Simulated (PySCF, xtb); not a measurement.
B(F)(OH)2(NH3) (BFH₅NO₂), SMILES N.OB(O)F (of its parts, which are bonded in the computed structure), neutral, multiplicity 1.

GFN2-xTB in xtb at its own geometry gives an orbital gap of 9.40 eV and a dipole moment of 5.79 D.

Geometry: B3LYP-D3(BJ)/def2-SVP. The structure was generated by enumeration; whether it is a known compound was not checked. One conformer was computed; it need not be the lowest.

Question: What does PySCF with B3LYP/def2-TZVP give? (The exact figures need the calculation; the answer reports its results.)

Answer: gap 7.62 eV (levels -7.80 and -0.18 eV), dipole 3.94 D.
